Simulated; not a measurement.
`C[CH](C)[Al]([F])[F]` → `[F][Al][F]`• + `C[CH]C`•  (homolysis of the Al–C bond)

Computed with an electronic-structure code on PBE0-D4/def2-TZVP structures; ΔE is electronic, products minus reactants. CCSD(T)/CBS adds triple-zeta CCSD(T) − MP2 to the extrapolated MP2 energy (def2 sets, frozen cores). This one scheme is used for every species. DFT in def2-TZVPP. No spin–orbit coupling; open shells (•) take unrestricted orbitals. One conformer a species, not always the lowest.

| level | ΔE (kJ/mol) |
| --- | --- |
| r2SCAN0-D4 | 290.5 |
| PBE | 292.6 |

Question: What does CCSD(T)/CBS give? (Estimate.)

Answer: Computed: +327.3 kJ/mol. The listed levels differ from it by -36.8, -34.7 kJ/mol.

Question: What do rigid-rotor, harmonic-oscillator terms from PBE0-D4/def2-TZVP frequencies (298.15 K, 1 bar) make of the CCSD(T)/CBS value? (An estimate is asked.)

Answer: Computed: ΔZPE = -15.4 kJ/mol, ΔH = +315.0 kJ/mol, ΔS = 175 J/(mol·K), ΔG = +263.0 kJ/mol. Open shells count their whole term as degenerate. Modes under 50 cm⁻¹ make the entropy rough.

Largest T1 diagnostic among the species: 0.015.

At CCSD(T), def2-SVP lies −4.9 kJ/mol from the extrapolated value and def2-TZVPP −7.0 kJ/mol. In def2-TZVPP, CCSD(T) changes the Hartree–Fock value by +113.3 kJ/mol (the triples alone add +8.4 kJ/mol) and MP2 changes it by +121.5 kJ/mol; breaking electron pairs costs correlation energy, which Hartree–Fock lacks. Leaving LDA and LC-ωPBE aside and taking each functional with its dispersion term where it has one, the values, not all of them listed here, spread over 41.3 kJ/mol, from r2SCAN-D4 to ωB97M-V. LDA lies +52.6 kJ/mol from PBE without D4, its usual overbinding.

CCSD(T)/CBS has its own doubt, a few kJ/mol and more with outer-core shells, so smaller differences from it don't rank the levels.

Wall times of runs on species here (3 to 13 atoms): PBE0-D4/def2-TZVPP single point (3 runs), 1.1 to 4.3 s each; r2SCAN-D4/def2-TZVPP single point (3 runs), 2.1 to 7 s each; r2SCAN0-D4/def2-TZVPP single point (3 runs), 2 to 7.5 s each; B97M-V/def2-TZVPP single point (3 runs), 2.7 to 13 s each; PBE0-D4/def2-TZVP relaxation (3 runs), 5.5 s to 1.8 min each; CCSD(T)/def2-TZVPP single point (3 runs), 4 s to 7.6 min each. They ran on 2 to 4 threads of Arm Neoverse V2 (where recorded). Some hosts were shared, and the program was a development build.
